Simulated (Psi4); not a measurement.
Here is a job for Psi4 on the cation of hydrogen cyanide. Its SCF converges on a σ-hole state (unpaired electron in a σ orbital), not on the cation's Π ground state.
```
memory 2 GB

molecule {
1 2
C    -0.00000000   -0.00000000   -0.48313248
N     0.00000000    0.00000000    0.64166810
H    -0.00000000   -0.00000000   -1.59288180
}

set {
  basis 6-31g**
  reference uhf
  scf_type pk
  puream true
  d_convergence 1e-8
}

energy('scf')
print_variables()
```

Question: Predict the total energy from Psi4 with HF/6-31G**.

Answer: -92.4215 Eh

Question: What is the computed <S^2> (HF/6-31G**)?

Answer: 1.015

Question: Give the nuclear repulsion energy at the level HF/6-31G**.

Answer: 24.2782 Eh

Question: What is the computed number of basis functions (HF/6-31G**)?

Answer: 33

The energy and <S^2> belong to the σ-hole state. Its <S^2> lies well above that of a pure doublet, so the UHF solution is strongly spin-contaminated and its energy isn't that of a clean doublet state.
